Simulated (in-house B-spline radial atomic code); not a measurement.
Atomic self-consistent-field run: the dubnium ion Db²⁺. All numbers are computed (scalar-relativistic (X2C) HSE06, spin-polarised, spherical fractional occupations, exact exchange averaged over the configuration; Fermi nucleus of rms radius 5.95995 fm) with an all-electron radial atomic-structure program (B-spline basis), not measured.

Command:
```bash
python run_scf.py task.json out
```
Settings (nuclear radius in fm, mass in u):
```
Z                105
configuration    [Rn] 5f14 6d2 7s1
hamiltonian      x2c
method           hse06
spin_polarised   True
nucleus          fermi
rms_radius       5.95995
atomic_mass      268.12567
speed_of_light   137.035999084
exact_exchange   averaged over the configuration
```

Output (hartree, bohr):
```
 radial grid: 80 intervals, B-splines of order 8, outer radius 60 bohr

 iter        energy (Eh)    residual
    1      -39514.652762    2.46e+00
    2      -39518.427505    3.01e-01
    3      -39519.132147    8.96e-02
    4      -39519.176092    3.90e-02
    5      -39519.178088    1.17e-02
    6      -39519.178787    5.56e-03
    7      -39519.179746    1.52e-03
    8      -39519.179812    3.47e-05
    9      -39519.179812    3.43e-06
   10      -39519.179812    4.21e-07

 total energy                    -39519.17981
 kinetic                           52924.9070
 electron-nucleus                -106230.0418
 Hartree                           14413.5624
 exact exchange                     -152.4556
 exchange-correlation               -475.1519

 orbital      occ     eigenvalue          <r>       <r^2>       <1/r>       r_max
 1s up      1.000     -5917.7066    0.0100274  0.00015012     193.796    0.005072
 1s down    1.000     -5917.7055    0.0100274 0.000150121     193.796    0.005072
 2s up      1.000     -1169.3466    0.0451481  0.00249583     47.6144     0.03852
 2s down    1.000     -1169.3439    0.0451481  0.00249583     47.6144     0.03852
 2p up      3.000      -929.0975    0.0441074  0.00241143      29.846     0.03363
 2p down    3.000      -929.0953    0.0441074  0.00241143      29.846     0.03363
 3s up      1.000      -308.8015     0.119368   0.0164935     16.2651      0.1113
 3s down    1.000      -308.8007     0.119368   0.0164936      16.265      0.1113
 3p up      3.000      -243.6158     0.126173   0.0186175     11.6643      0.1166
 3p down    3.000      -243.6153     0.126173   0.0186174     11.6643      0.1166
 3d up      5.000      -193.2945     0.117199   0.0160542     10.2197     0.09672
 3d down    5.000      -193.2931       0.1172   0.0160543     10.2196     0.09672
 4s up      1.000       -85.6342     0.256956   0.0747452     6.75259       0.247
 4s down    1.000       -85.6318     0.256958   0.0747462     6.75245       0.247
 4p up      3.000       -64.2804      0.28116   0.0899624     5.20503      0.2689
 4p down    3.000       -64.2785     0.281159   0.0899612     5.20502      0.2689
 4d up      5.000       -45.2886     0.292511   0.0984241     4.55785      0.2732
 4d down    5.000       -45.2861     0.292511   0.0984244     4.55782      0.2732
 5s up      1.000       -21.1707     0.517384    0.299523      3.0099      0.4982
 5s down    1.000       -21.1653     0.517429    0.299577     3.00956      0.4982
 5p up      3.000       -14.1644     0.586849    0.386774     2.39067      0.5583
 5p down    3.000       -14.1603     0.586872    0.386796     2.39048      0.5583
 4f up      7.000       -27.4903       0.2807    0.091142     4.18457      0.2319
 4f down    7.000       -27.4889     0.280694   0.0911375     4.18465      0.2319
 5d up      5.000        -7.5160     0.676561    0.519621     1.98283      0.6224
 5d down    5.000        -7.5118     0.676416    0.519297     1.98295      0.6225
 6s up      1.000        -3.8359      1.11866     1.39835     1.24608       1.028
 6s down    1.000        -3.8074      1.11407     1.38605     1.25201       1.027
 6p up      3.000        -2.1133      1.40238     2.21177    0.931554       1.244
 6p down    3.000        -2.0585      1.38679     2.16016    0.943187       1.237
 5f up      7.000        -1.5962     0.899217    0.964707     1.46291      0.7231
 5f down    7.000        -1.5848      0.89242    0.946895     1.47067      0.7224
 6d up      2.000        -0.7432      2.16004     5.36072    0.585436        1.77
 7s up      1.000        -0.7996      2.75905     8.47766    0.463228       2.487

 Slater integrals (Eh)
   F0(6d up,6d up)               0.418453
   F2(6d up,6d up)               0.222030
   F4(6d up,6d up)               0.147472
   F0(6d up,7s up)               0.358837
   G2(6d up,7s up)               0.138889
   F0(7s up,7s up)               0.326255
```

Time taken, with all properties: 6.7 s on 1 thread of Arm Neoverse N1 (shared host).

One-electron X2C: radii and densities carry no picture-change correction, so inner-shell <1/r> comes out high (for 1s by about 2 % at Z = 33, 5 % at 54, 10 % at 75, 30 % at 118) and <r> low.
